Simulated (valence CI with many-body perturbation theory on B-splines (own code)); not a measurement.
Values are calculated unless marked as measured or tabulated.
Md LXXXVII: input, log and results

The program does CI of the valence electrons with many-body perturbation theory for a frozen closed Dirac-Fock core.

Command, and the settings that its task file holds:

```sh
python run_cv.py task.json out
```

```
atom Md  Z=101  mass_number=258  rms_radius_fm=5.8921
core [Ne]
valence 3s2 3p4
avg = 1
basis = S
breit = 1
cap = 10000
capref = 1200
cscale = 1
de = 0.0
dress = 0
eps = 2e-08
extrap = 1
h = 0.27
hh = 1
l2 = 3
lcore = 6
maxit = 60
n2 = 5
natural = 1
nlev = 21
nno = [3, 3, 3, 2, 1]
nroot = 26
nsp = [3, 3, 2, 1, 0]
pt2 = 1
qed = 1
rpa = 1
s1 = 1
s2 = 1
s3 = 1
screen = 1
tol = 2e-05
whole = 1
```

What became of the run, and why?

It gave no result: the electrons of core and valence do not add up to the charge. The program said: "core and valence hold 16 electrons, the ion has 15".
